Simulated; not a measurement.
Species: Al5+. Configuration: [He] 2s2 2p4 (the NIST ground configuration).

All-electron calculation, scalar-relativistic Kohn-Sham, SCAN, spin-polarised, spherical densities, finite nucleus; open shells are filled with parallel spins first; meta-GGA in the generalised Kohn-Sham scheme; Fermi nuclear charge, rms radius 3.061 fm. Program: a radial shooting solver on a logarithmic mesh with Libxc functionals.

Energy parts (eV):
part                      energy
total                  -6278.496
kinetic                 6294.405
electron-nucleus      -14134.708
Hartree                 1986.745
exchange-correlation    -424.939

Orbitals (lengths in bohr, moments of r in powers of bohr; r(max) is where P^2 peaks):
| orbital | occ. | eigenvalue (eV) | r(max) | <r^2> |
|---|---|---|---|---|
| 1s up | 1 | -1651.359 | 0.07840 | 0.01946 |
| 1s down | 1 | -1646.658 | 0.07830 | 0.01931 |
| 2s up | 1 | -219.4542 | 0.4771 | 0.3981 |
| 2s down | 1 | -210.9735 | 0.4815 | 0.4101 |
| 2p up | 3 | -181.7742 | 0.4028 | 0.3513 |
| 2p down | 1 | -171.6306 | 0.4102 | 0.3694 |

The highest occupied level is 2p down at -171.63 eV. The density falls to 0.001 e/bohr^3 at r = 1.71 bohr. The spin density at the nucleus is -0.451 e/bohr^3 (1s -3.045, 2s 2.594). Summed over all electrons, <r^2> = 2.270 bohr^2, which gives a Langevin (diamagnetic) susceptibility term of -1.8 x 10^-6 cm^3/mol. For comparison, the ionisation energy in NIST's Atomic Spectra Database is 190.49 eV (semi-empirical). In exact Kohn-Sham theory the highest level is minus the ionisation energy, but local and semilocal functionals leave it too shallow, through self-interaction and a potential that decays too fast; potentials with the right tail come closer. The electron density at the nucleus is 1513 e/bohr^3 (large components only). Spin moment in Bohr magnetons: 2.

Timing: the calculation behind this took 0.11 s on one thread (processor not recorded).
